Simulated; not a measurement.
System: CsCl, net charge 0, singlet state. 
Structure (B3LYP-D3(BJ)/def2-TZVP minimum search):
SMILES: [Cl-].[Cs+]
```xyz
2

Cs     0.0000     0.0000    -0.6988
Cl     0.0000     0.0000     2.2608
```

Property: vertical electron affinity (to the doublet state of charge -1; a negative value means that the extra electron is unbound and the number depends on the basis; each state is the SCF solution reached for its spin), in eV. Frozen core in correlated methods unless marked; unrestricted references for open shells; no spin-orbit coupling. Frozen are the shells of the preceding noble gas and the d and f shells that filled before the atom's block. The outer core of K, Ca and their heavier congeners is not correlated, a term that matters for these elements. Past Kr the def2 sets carry scalar-relativistic core potentials. Anions need diffuse functions: plain sets have none, and the def2-D sets add few, on some elements no p functions. CBS marks a two-point X^-3 extrapolation of the correlation energy; Hartree-Fock from the larger set.

```tsv
level	program	vertical electron affinity (eV)
SVWN5/def2-TZVPD	unnamed code	(withheld)
PBE/def2-TZVPD	unnamed code	0.48
r2SCAN/def2-TZVPD	unnamed code	0.38
B3LYP/def2-TZVPD	unnamed code	0.48
PBE0/def2-TZVPD	unnamed code	(withheld)
BHLYP/def2-TZVPD	unnamed code	0.37
CAM-B3LYP/def2-TZVPD	unnamed code	(withheld)
wB97M-V/def2-TZVPD	unnamed code	(withheld)
wB97X/def2-TZVPD	unnamed code	0.30
CCSD/def2-SVPD	unnamed code	0.30
CCSD/def2-TZVPPD	unnamed code	0.27
CCSD/def2-QZVPPD	unnamed code	0.30
CCSD(T)/def2-TZVPPD	unnamed code	0.28
CCSD(T)/CBS(def2-TZVPPD,def2-QZVPPD)	unnamed code	0.30
```

Problem. Fill in the missing entries.

Solution. 
- SVWN5/def2-TZVPD, vertical electron affinity (eV): 0.53
- PBE0/def2-TZVPD, vertical electron affinity (eV): 0.47
- CAM-B3LYP/def2-TZVPD, vertical electron affinity (eV): 0.43
- wB97M-V/def2-TZVPD, vertical electron affinity (eV): 0.25
